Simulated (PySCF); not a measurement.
Simulated outer-valence photoelectron spectrum of `C#CC[SiH3]`. Method used: EOM-IP-CCSD/aug-cc-pVDZ in PySCF, restricted Hartree–Fock reference, 8 core orbitals frozen, non-relativistic, gas phase, PBE0-D3(BJ)/def2-SVP geometry.

Each root has a Gaussian of 0.5 eV full width with its one-hole share as area; cross sections and vibrations are left out, and the highest printed point is 100.

ionisation energy (eV), intensity and a bar:
```
      9.2          0 
      9.4          3 #
      9.6         17 #####
      9.8         43 #############
     10.0         52 ################
     10.2         48 ##############
     10.4         52 ################
     10.6         34 ##########
     10.8         10 ###
     11.0          1 
     11.2          0 
     11.4          0 
     11.6          0 
     11.8          4 #
     12.0         30 #########
     12.2         82 #########################
     12.4        100 ##############################
     12.6         75 #######################
     12.8         56 #################
     13.0         29 #########
     13.2          7 ##
     13.4          1 
     13.6          0 
     13.8          0 
     14.0          0 
     14.2          0 
     14.4          0 
     14.6          1 
     14.8         11 ###
     15.0         40 ############
     15.2         69 #####################
     15.4         72 #####################
     15.6         45 ##############
     15.8         15 ####
     16.0          2 #
     16.2          0 
     16.4          0 
     16.6          0 
     16.8          0 
     17.0          4 #
     17.2         21 ######
     17.4         44 #############
     17.6         38 ###########
     17.8         13 ####
     18.0          2 #
     18.2          0
```

Where are the maxima, and how many lines lie under the curve?

5 maxima, at 10.0, 10.4, 12.4, 15.3 and 17.5 eV, from 8 lines. At this width some lines have no maximum of their own.

List the lines with their holes.

| E (eV) | leading hole (HF orbital) | area | Koopmans (eV) |
| --- | --- | --- | --- |
| 9.91 | HOMO | 0.96 | 10.09 |
| 10.42 | HOMO-1 | 0.96 | 10.51 |
| 12.32 | HOMO-2 | 0.95 | 12.99 |
| 12.33 | HOMO-3 | 0.95 | 13.04 |
| 12.78 | HOMO-4 | 0.94 | 13.75 |
| 15.17 | HOMO-5 | 0.94 | 16.39 |
| 15.47 | HOMO-6 | 0.94 | 17.14 |
| 17.47 | HOMO-7 | 0.91 | 19.19 |

The widest gap, 2.39 eV, lies between 12.78 and 15.17 eV. Only orbitals with −ε under 21 eV, eight at most, were ionised, so the high end of the curve may lack lines.

Hardware: Arm Neoverse V1, one thread (shared host). Cost: 3.8 min.
